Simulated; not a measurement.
Reactions of H5InN2S, SMILES `[NH2][In]([NH2])[SH]`.

Calculated with an electronic-structure code (gas phase, PBE0-D4/def2-TZVP geometries, no zero-point term in ΔE). CCSD(T)/CBS adds triple-zeta CCSD(T) − MP2 to the extrapolated MP2 energy (def2 sets, frozen cores). This one scheme is used for every species. Functionals use def2-TZVPP. Elements past krypton have def2 core potentials. For Br, Ga, In, Se, Sn outer-core shells are correlated without core-valence functions, which leaves a few kJ/mol of doubt a bond. Scalar relativity is left out up to krypton. One conformer a species, not always the lowest.

| reaction | ωB97M-V (kJ/mol) | MP2/CBS(def2) (kJ/mol) | CCSD(T)/CBS(def2) (kJ/mol) |
| --- | --- | --- | --- |
| `[NH2][In]([NH2])[SH]` + `[F][In]([F])[Cl]` → `[NH2][In]([NH2])[Cl]` + `[F][In]([F])[SH]` | -23 | -23 | -22 |
| `[NH2][In]([NH2])[SH]` + `[SeH][SiH2]Br` → `[NH2][In]([SH])[Br]` + `N[SiH2][SeH]` | -98 | -91 | -92 |
| `[NH2][In]([NH2])[SH]` + `CSC(C)N` → `[NH2][In]([NH2])[NH2]` + `CSC(C)S` | 83 | 71 | 75 |
| `[NH2][In]([NH2])[SH]` + `[Cl][Sn][Br]` → `[NH2][In]([NH2])[Br]` + `[SH][Sn][Cl]` | -6 | -6 | -6 |
| `[NH2][In]([NH2])[SH]` + `CO[SiH](N)O` → `C[O][In]([NH2])[NH2]` + `N[SiH](O)S` | 123 | 118 | 118 |
| `[NH2][In]([NH2])[SH]` + `C[O][GaH][O]C` → `[NH2][InH][NH2]` + `C[O][Ga]([SH])[O]C` | 1 | 5 | 3 |
| `[NH2][In]([NH2])[SH]` + `FC1(S)CO1` → `[NH2][In]([SH])[SH]` + `NC1(F)CO1` | -107 | -99 | -101 |
| `[NH2][In]([NH2])[SH]` + `FC(F)(F)[SiH3]` → `[NH2][In]([F])[SH]` + `NC(F)(F)[SiH3]` | -50 | -51 | -50 |
| `[NH2][In]([NH2])[SH]` + HCl → `[NH2][In]([NH2])[Cl]` + H₂S | -35 | -31 | -32 |
| `[NH2][In]([NH2])[SH]` + `[NH2][InH][OH]` → `[NH2][In]([OH])[SH]` + `[NH2][InH][NH2]` | 2 | 3 | 3 |

Largest T1 diagnostic: 0.016, for `[F][In]([F])[SH]`.

Wall times of runs on species here (2 to 14 atoms): PBE0-D4/def2-TZVPP single point (29 runs), 0.2 to 7 s each on 2 to 4 threads, plus one NVIDIA H100 GPU for one of the runs; PBE0-D4/def2-TZVP vibrational analysis (24 runs), 1.5 s to 3.6 min each on 2 to 4 threads. They ran on various AMD EPYC, Arm Neoverse and Intel Xeon processors (where recorded). Some hosts and some GPUs were shared with other jobs. The program was a development build.
